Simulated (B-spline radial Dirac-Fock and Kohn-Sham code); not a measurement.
## Fm³⁺: non-radiative channels of the 4p1/2 vacancy

System: Fm³⁺, [Rn] 5f11, inside a Watson sphere of charge -3 and radius 2.2 Å (a model of the Madelung potential; inside it an electron's potential energy is raised by 19.6 eV).

Calculated with an atomic code on a B-spline grid, using a relativistic independent-particle model: LDA orbitals of the hole state, radiative multipoles to third order, Auger rates from the Coulomb interaction with a continuum orbital, Dirac-Fock energies. Kinetic energies are configuration averages from the vacuum level; the two-hole energies are estimated from single-hole states.

```
transition  kinetic energy (eV)  width (meV)  share (%)
   N2-N4N6                    –          512        4.2
   N2-N4N7                    –         1700       14.0
   N2-N3O3                55.18          337        2.8
   N2-N5N6                    –         1000        8.3
   N2-N5N7                    –          283        2.3
   N2-N3O4                180.3          223        1.8
   N2-N4O1                185.4          737        6.1
   N2-N3O5                195.4          312        2.6
   N2-N4O2                270.1          616        5.1
   N2-N5O2                336.3          503        4.1
   N2-N3O7                336.7          118        1.0
   N2-N4O3                367.4          645        5.3
   N2-N4O4                493.8          336        2.8
   N2-N4O5                508.0          455        3.8
   N2-N6N7                    –          203        1.7
   N2-N4P1                591.5          144        1.2
   N2-N4O7                649.5          198        1.6
   N2-N6O1                    –          119        1.0
   N2-N6O2                    –          429        3.5
   N2-N7O2                    –          648        5.3
   N2-N6O4                    –          138        1.1
   N2-N6O5                    –          141        1.2
   N2-N7O4                    –          308        2.5
   N2-O2O5               1207.6          114        0.9
```

A dash stands for an energy that rests on an unreliable hole state.

Coster-Kronig rates are the weakest part of this model and often come out 1.5 to 2.5 times too large. Super-Coster-Kronig decay this fast strains the one-particle picture, and such widths tend to come out too large. The listed channels hold 84 % of the non-radiative rate. Summed by principal shells, of 12.1 eV in all: NNO 57.7 %, NNN 31.0 %, NNP 5.9 %, NOO 4.6 %, NOP 0.7 %.
